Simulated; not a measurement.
Consider the ligand exchange at a Zr–C bond: `[CH3][Zr]([OH])([F])[F]` + NH₃ → `[NH2][Zr]([OH])([F])[F]` + CH₄.

Isolated molecules relaxed with PBE0-D4/def2-TZVP; ΔE leaves out vibrations. CCSD(T)/CBS adds triple-zeta CCSD(T) − MP2 to the extrapolated MP2 energy (def2 sets, frozen cores). This one scheme is used for every species. Functionals use def2-TZVPP. B3LYP here is the variant with VWN-RPA as its local correlation; programs differ in this. HSE06 is defined as in plane-wave codes. def2 core potentials past Kr. For Zr outer-core shells are correlated without core-valence functions, which leaves a few kJ/mol of doubt a bond. One conformer a species, not always the lowest.

| level | ΔE (kJ/mol) | difference from CCSD(T)/CBS |
| --- | --- | --- |
| B3LYP-D4 | -111.9 | -5.6 |
| HSE06-D4 | -106.1 | 0.2 |
| ωB97M-V | -108.0 | -1.7 |
| PBE-QIDH | -109.0 | -2.7 |
| BLYP | -111.7 | -5.4 |
| r2SCAN0 | -109.2 | -2.9 |
| HSE06 | -106.2 | 0.1 |
| HF/def2-TZVPP | -115.2 | -8.9 |
| CCSD/def2-TZVPP | -108.4 | -2.1 |
| HF/def2-QZVPP | -114.5 | -8.2 |
| CCSD(T)/CBS | -106.3 | 0 |

Largest T1 diagnostic among the species: 0.017.

In def2-TZVPP, CCSD(T) changes the Hartree–Fock value by +6.8 kJ/mol (the triples alone add +0.1 kJ/mol) and MP2 changes it by +3.8 kJ/mol. At CCSD(T), def2-SVP lies −15.8 kJ/mol from the extrapolated value and def2-TZVPP −2.1 kJ/mol.

CCSD(T)/CBS has its own doubt, a few kJ/mol and more with outer-core shells, so smaller differences from it don't rank the levels.

Wall-clock times of runs on species here (4 to 9 atoms): PBE0-D4/def2-TZVPP single point (4 runs), 0.25 to 5.5 s each on 2 to 4 threads; PBE0-D4/def2-TZVP vibrational analysis (4 runs), 1.7 to 74 s each on 2 to 4 threads, plus one NVIDIA H100 GPU for one of the runs. They ran on AMD EPYC 7R13 or Arm Neoverse V2 (where recorded). Some hosts and some GPUs were shared with other jobs. The program was a development build.
